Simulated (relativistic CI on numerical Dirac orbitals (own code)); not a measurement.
# Cf5+ (5f7) in a crystal field

Calculated by Dirac-Coulomb-Breit CI, KLI orbitals optimised for each configuration, QED by a radiative potential, valence Slater integrals scaled by 0.8, one configuration in a parametric crystal field (own radial code).

Field parameters in Wybourne normalisation; cubic f-shell fields have B⁴₄ = √(5/14) B⁴₀ and B⁶₄ = −√(7/2) B⁶₀. The field is a parameter set, without covalency.

S and J are read from ⟨S²⟩ = S(S + 1) and ⟨J²⟩ = J(J + 1) of each level; they are not fictitious spins.

D3h, B20 = 3240, B40 = 1210, B60 = -2640, B66 = -180 cm⁻¹, the lowest 10 levels:

| E (cm⁻¹) | Degeneracy | S | J |
| --- | --- | --- | --- |
| 0.0 | 2 | 3.19 | 3.50 |
| 60.4 | 2 | 3.20 | 3.50 |
| 122 | 2 | 3.21 | 3.50 |
| 143 | 2 | 3.21 | 3.50 |
| 17748 | 2 | 1.99 | 3.51 |
| 17934 | 2 | 1.97 | 3.52 |
| 18785 | 2 | 1.97 | 3.50 |
| 18921 | 2 | 1.99 | 3.51 |
| 23403 | 2 | 2.27 | 2.56 |
| 23681 | 2 | 2.28 | 2.66 |

Principal g values of the ground doublet: 0.08, 0.08, 13.27.

Oh, B40 = 4270, B60 = 3810 cm⁻¹, the lowest 16 levels:

```csv
E (cm⁻¹),Degeneracy,Irrep,S,J
0.0,2,Γ7,3.19,3.51
3.7,4,Γ8,3.19,3.51
47.1,2,Γ6,3.20,3.51
17160,4,Γ8,1.95,3.66
17722,2,Γ7,1.99,3.60
19142,2,Γ6,2.06,3.79
22537,2,Γ7,2.28,3.25
23145,4,Γ8,2.28,3.27
24101,2,Γ6,2.12,3.70
24772,2,Γ7,2.19,3.55
24912,4,Γ8,2.17,3.91
25479,4,Γ8,2.16,4.06
26036,4,Γ8,2.14,4.48
26654,4,Γ8,2.23,3.77
26842,2,Γ6,2.08,4.73
27868,2,Γ6,2.08,7.83
```

Principal g values of the ground doublet: 5.69, 5.69, 5.69.

The next free-ion level lies 18314 cm⁻¹ above the lowest; the field splits the ground level into components whose J stays near 7/2 as long as their spread is small against that gap.

Levels of this model without a field, named by their leading LS term (the scale mimics covalency, so terms lie below those of the real free ion): 8S°_7/2 0, 4D°_7/2 18314, 6P°_5/2 23830, 6I°_7/2 24970, 6I°_9/2 26178, 6P°_3/2 27048, 6I°_17/2 28384, 6I°_11/2 29345 cm⁻¹.
